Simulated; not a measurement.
**A rate constant, worked out**

An elementary step of CH6BBrO, singlet (BH₂Br ([BH2][Br]) + CH₄O ([CH3][OH]) → CH₅BO ([BH2][O][CH3]) + HBr; B–Br, H–O broken or loosened, B–O, Br–H formed or tightened). The start structure is the complex of the reactants, bound by 0.88 eV, and the electronic barrier above it is 0.868 eV by CCSD(T) at an estimated basis limit (MP2 extrapolated from triple and quadruple zeta, plus CCSD(T) − MP2 in triple zeta). Computed with an electronic-structure code (basis: def2-TZVPP and def2-QZVPP); correlated methods freeze the cores. Filled d shells of the heavier atoms are correlated. The def2 sets are not built for correlating such inner shells, so the correlated values are less sure here. Extrapolation: Hartree–Fock as exp(−7.88 √X), correlation as X^−2.97. Harmonic wavenumbers at PBE0-D4/def2-TZVP, in cm⁻¹:

Start: 96, 155, 234, 341, 523, 586, 704, 815, 926, 1022, 1106, 1154, 1182, 1190, 1389, 1460, 1477, 1502, 2561, 2647, 3081, 3177, 3204, 3775.

Saddle: 983i, 115, 140, 251, 358, 418, 567, 900, 974, 992, 1031, 1133, 1193, 1214, 1243, 1356, 1482, 1489, 1494, 2618, 2742, 3060, 3149, 3174.

Task: Work out the transition-state-theory rate constant at 500 K from these numbers alone (harmonic vibrations; rotation, path degeneracy and anharmonicity left out), and the Wigner tunnelling factor. Use 1 cm⁻¹ = 1.2398 × 10⁻⁴ eV and k_B = 8.617 × 10⁻⁵ eV/K.

Result: Zero-point energies, half the sums: start 34307/2 cm⁻¹ = 2.1268 eV; saddle, real modes only, 31093/2 cm⁻¹ = 1.9275 eV.
Barrier with zero-point energy: 0.868 + 1.9275 − 2.1268 = 0.6687 eV.
k_BT = 0.04309 eV, so the barrier is 15.52 k_BT.
Vibrational partition functions from the zero-point level, ln q = −Σ ln(1 − exp(−hν/k_BT)): start 4.660, saddle 4.499.
k = (k_BT/h) exp(ln q‡ − ln q) exp(−E0/k_BT), with log₁₀(k_BT/h in s⁻¹) = 13.02: log₁₀ k = 13.02 + (-0.161 − 15.52)/2.3026 = 6.21, so k ≈ 2 × 10^(6) s⁻¹.
Wigner factor: 1 + (hν‡/k_BT)²/24 = 1 + (2.83)²/24 = 1.33. A change of 1 kcal/mol (0.043 eV) in the barrier would change k by a factor of 2.7 at this temperature.

The T1 diagnostic stays at or below 0.011.

The step is the kind of ligand exchange by which a precursor binds to a hydroxyl group, or is hydrolysed, in atomic layer deposition of oxides.

Labels in which every atom is bracketed show which atoms are joined, not bond orders.

For scale, one of the runs: CCSD(T)/def2-TZVPP, 225 basis functions (an equivalent command: `dft run in.yaml --threads 4`). Time: 110 s of wall clock on 4 CPU threads; the host was shared. Peak host memory: 3.9 GiB.
